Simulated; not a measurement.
**Relative stability**

Two relaxed structures of CH$_{5}$BOSi, singlet (PBE0-D4/def2-TZVP; forces vanish, vibrations not checked).

A:

```xyz
9
angstrom
C -0.1627 0.6190 -1.2964
B 0.7357 -0.5538 1.7100
Si -0.2832 -0.5901 0.1105
O -0.3867 0.1852 1.6764
H 0.0339 0.0867 -2.2311
H 0.6447 1.3345 -1.1338
H -1.1015 1.1666 -1.4148
H -1.4288 -1.5151 -0.0809
H 1.5412 -0.6926 2.5761
```

B:

C1  (-0.055, 0.071, -0.499)
B2  (-0.714, -1.324, -0.506)
Si3  (0.649, 0.351, 1.201)
O4  (-0.009, 1.146, 2.311)
H5  (0.848, 0.099, -1.124)
H6  (-0.033, -2.308, -0.553)
H7  (-0.727, 0.906, -0.705)
H8  (-1.898, -1.437, -0.406)
H9  (1.972, -0.310, 1.345)
(Å)

Computed with an electronic-structure code (basis: def2-TZVPP); correlated methods freeze the cores. B3LYP uses VWN-RPA correlation.

Which structure is lower at CCSD(T), and by how much? (Judge from chemistry; the value comes from the calculation.)

Computed: A, by 22.75 kcal/mol (electronic energy, against the other). By their contacts, A is CH₅BOSi ([CH3][SiH]1[BH][O]1) and B is CH₅BOSi ([BH2][CH2][SiH][O]).

All methods give the same order:

| method | E(B) − E(A) (kcal/mol) |
| --- | --- |
| PBE-D4 | 23.68 |
| r2SCAN-D4 | 23.98 |
| PBE0-D4 | 25.32 |
| B3LYP-D4 | 21.03 |
| wB97M-V | 23.60 |
| HF | 21.74 |
| MP2 | 20.77 |
| CCSD | 22.91 |
| CCSD(T) | 22.75 |

No T1 diagnostic of these runs exceeds 0.019.

Labels in which every atom is bracketed show which atoms are joined, not bond orders.

For scale, one of the runs: CCSD(T)/def2-TZVPP, 205 basis functions, launched by `dft run in.yaml --threads 2 --pin off --events-out ev --progress --plain --max-ram 4352MiB`. Time: 68 s of wall clock on 2 CPU threads of an Arm Neoverse V2; the host was shared. Peak host memory: 2.6 GiB.
